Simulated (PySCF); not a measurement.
Changes within a family of molecules, several properties at once.

PySCF, B3LYP/def2-SVPD, density fitting, gas phase; each molecule at its own PBE0-D3(BJ)/def2-SVP geometry, one conformer. Singlet excitations by full TDDFT with frozen cores, triplets by Tamm–Dancoff TDDFT and ionisation energies by ΔSCF, from the lowest of the holes tried. 

Torsions of the conformers computed, which needn't be the lowest (atom-mapped SMILES):
- `[CH3:1][S:2][GeH2:3][CH:4]1[CH2:5][CH2:6]1`: C1–S2–Ge3–C4 -57°, S2–Ge3–C4–C5 91°
- `[CH3:1][S:2][GeH2:3][Cl:4]`: C1–S2–Ge3–Cl4 58°
- `[CH3:1][S:2][GeH2:3][NH2:4]`: C1–S2–Ge3–N4 -55°, H–N4–Ge3–S2 162°, H–N4–Ge3–S2 -68°
- `[CH3:1][S:2][GeH2:3][PH2:4]`: C1–S2–Ge3–P4 -179°, H–P4–Ge3–S2 -170°, H–P4–Ge3–S2 -76°
- `[CH3:1][O:2][C:3](=[O:4])[GeH2:5][S:6][CH3:7]`: C1–O2–C3–O4 1°, O2–C3–Ge5–S6 113°, C3–Ge5–S6–C7 62°

Reference: `C[S][GeH3]`, with HOMO energy -6.57 eV, LUMO energy -0.43 eV, lowest singlet excitation 5.06 eV, lowest triplet excitation 4.69 eV, mean polarisability 68.5 au, dipole moment 1.46 D and vertical ionisation energy 8.95 eV.

Changes against it:

```
           molecule            change  Δ HOMO energy (eV)  Δ LUMO energy (eV)  Δ lowest singlet excitation (eV)  Δ lowest triplet excitation (eV)  Δ mean polarisability (au)  Δ dipole moment (D)  Δ vertical ionisation energy (eV)
    C[S][GeH2][NH2]     H on Ge → NH2               +0.05               +0.31                             +0.31                             +0.34                        +7.4                +0.40                              -0.08
    C[S][GeH2][PH2]     H on Ge → PH2               -0.01               -0.12                             -0.05                             -0.02                       +29.1                +0.32                              -0.12
CO[C](=O)[GeH2][S]C  H on Ge → COOCH3               +0.02               -0.66                             -0.62                             -0.65                       +30.6                -0.03                              -0.31
```

Rows whose labels were lost:

```json
{"row": "P", "Δ HOMO energy (eV)": "-0.46", "Δ LUMO energy (eV)": "-0.62", "Δ lowest singlet excitation (eV)": "-0.11", "Δ lowest triplet excitation (eV)": "-0.11", "Δ mean polarisability (au)": "+11.8", "Δ dipole moment (D)": "+0.25", "Δ vertical ionisation energy (eV)": "+0.39"}
{"row": "Q", "Δ HOMO energy (eV)": "+0.18", "Δ LUMO energy (eV)": "+0.35", "Δ lowest singlet excitation (eV)": "+0.17", "Δ lowest triplet excitation (eV)": "+0.20", "Δ mean polarisability (au)": "+31.7", "Δ dipole moment (D)": "+0.70", "Δ vertical ionisation energy (eV)": "-0.39"}
```

Q: Which row belongs to which of `C[S][GeH2][CH]1CC1` (H on Ge → cPr) and `C[S][GeH2][Cl]` (H on Ge → Cl)?

A: P = `C[S][GeH2][Cl]` and Q = `C[S][GeH2][CH]1CC1`. P and Q are told apart most clearly by the mean polarisability (+11.8 against +31.7 au).

Q: Which row has the smallest HOMO–LUMO gap and which the largest, and does the HOMO or the LUMO shift more there?

A: Smallest, counted from the reference: `CO[C](=O)[GeH2][S]C`, -0.68 eV (HOMO +0.02, LUMO -0.66), the larger shift being that of the LUMO. Largest: `C[S][GeH2][NH2]`, +0.26 eV (HOMO +0.05, LUMO +0.31), the larger shift being that of the LUMO.

Cost: 6 timed runs behind this (TDDFT B3LYP/def2-SVPD; inputs of 9 to 16 atoms) took 30 s to 3 min of wall time each (median 67 s), on one thread of Arm Neoverse N1 or Arm Neoverse V2. The hosts were shared with other jobs.
